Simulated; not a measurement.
Isolated molecules relaxed with PBE0-D4/def2-TZVP; ΔE leaves out vibrations. CCSD(T)/CBS is the MP2 limit (def2-TZVPP, def2-QZVPP) plus CCSD(T) − MP2 in def2-TZVPP, frozen cores. Functionals use def2-TZVPP. def2 core potentials past Kr. For Y outer-core shells are correlated without core-valence functions, which leaves a few kJ/mol of doubt a bond. Each species was taken in one conformer, which may not be the lowest. Close contacts that the SMILES don't draw, and that count in the energies: Al···F 2.00 Å in `FC[S][AlH2]`.

Reaction (redistribution): `[CH3][Y]([NH2])[F]` + `NC[S][AlH2]` → `[CH3][Y]([NH2])[NH2]` + `FC[S][AlH2]`

(1) Is it downhill or uphill in electronic energy at CCSD(T)/CBS, and by how much? (An estimate is asked.)

(2) What do these levels give: LDA (SPW92), revPBE-D4, BHLYP-D4, r2SCANh, HF/def2-SVP, CCSD/def2-SVP? (Estimate.)

Largest T1 diagnostic among the species: 0.013.

Results:

(1) The program gave: Uphill: ΔE = +1.40 eV.

(2) Computed: LDA (SPW92) 1.43, revPBE-D4 1.50, BHLYP-D4 1.43, r2SCANh 1.39, HF/def2-SVP 1.49, CCSD/def2-SVP 1.48 eV.

At CCSD(T), def2-SVP lies +0.07 eV from the extrapolated value and def2-TZVPP −0.07 eV. Leaving LDA and LC-ωPBE aside and taking each functional with its dispersion term where it has one, the values, not all of them listed here, spread over 0.15 eV, from ωB97M-V to revPBE-D4. In def2-TZVPP, CCSD(T) changes the Hartree–Fock value by −0.09 eV (the triples alone add −0.01 eV) and MP2 changes it by −0.04 eV.

Wall times of runs on species here (8 to 11 atoms): revPBE-D4/def2-TZVPP single point (4 runs), 0.95 to 3.2 s each; LC-wPBE/def2-TZVPP single point (4 runs), 1.1 to 3.5 s each; wB97M-V/def2-TZVPP single point (4 runs), 4.5 to 14 s each; CCSD(T)/def2-TZVPP single point (4 runs), 21 s to 3.7 min each. They ran on 2 to 4 threads of various AMD EPYC, Arm Neoverse and Intel Xeon processors. The hosts were shared with other jobs. The program was a development build.
